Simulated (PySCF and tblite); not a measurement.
The numbers below are computed, except where a source is named.
C7H7N, numbered as in [CH2:1]=[CH:2][c:3]1[cH:4][cH:5][cH:6][cH:7][n:8]1.

Conformers came from 90 starts (ETKDG and KDG, MMFF94s, GFN2-xTB); geometries are PBE0-D3(BJ)/def2-SVP. Free energies are CAM-B3LYP-D3(BJ)/def2-TZVP (IEF-PCM, chloroform) single points with GFN2-xTB rigid-rotor and vibrational terms (modes under about 100 cm⁻¹ blended into free rotors). Symmetry numbers and mirror images are counted. Conformers within 3 kcal/mol (GFN2-xTB free energy) were kept, 8 at most. Couplings: B3LYP/pcSseg-1 with pcJ-1 on H (gas phase; spin-dipole term only for pairs with B, N, F, Si or P). Couplings are for ¹H. Of two unlike H on one atom, a is the less shielded (wB97X-D/pcSseg-1 (IEF-PCM, chloroform)). Run with PySCF (density fitting) and tblite.

Torsions listed: C1–C2–C3–N8.

| conformer | shape | weight % |
| --- | --- | --- |
| 1 | 0° | 64.5 |
| 2 | 180° | 35.5 |

Give the couplings in each conformer and the averages at 298.15 K (pairs that fast motion interchanges averaged).


| coupling | pairs | 1 | 2 | average (Hz) |
| --- | --- | --- | --- | --- |
| ²J(H1b,H1a) | 1 | 2.8 | 0.4 | 1.9 |
| ³J(H1b,H2) | 1 | 11.4 | 12.8 | 11.9 |
| ³J(H1a,H2) | 1 | 17.7 | 19.7 | 18.4 |
| ³J(H4,H5) | 1 | 8.6 | 9.0 | 8.7 |
| ⁴J(H4,H6) | 1 | 0.6 | 0.6 | 0.6 |
| ⁵J(H4,H7) | 1 | 0.7 | 0.8 | 0.8 |
| ³J(H5,H6) | 1 | 8.3 | 8.1 | 8.2 |
| ⁴J(H5,H7) | 1 | 1.5 | 1.5 | 1.5 |
| ³J(H6,H7) | 1 | 5.2 | 5.4 | 5.3 |

Time and hardware: the calculation behind this (15 atoms in its input) took 2.5 min of wall time on one thread of Arm Neoverse V1. The host was shared, so the time is rough.
